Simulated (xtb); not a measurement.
A geometry relaxed with GFN2-xTB (xtb), charge 0, multiplicity 1:

```xyz
2

B      0.7893     0.0000     0.0000
Cl    -0.7893     0.0000     0.0000
```

### Question
Write the SMILES and the bond lengths and angles.

### Answer
`[B]Cl`
Bond lengths (Å): B1–Cl2 1.579.
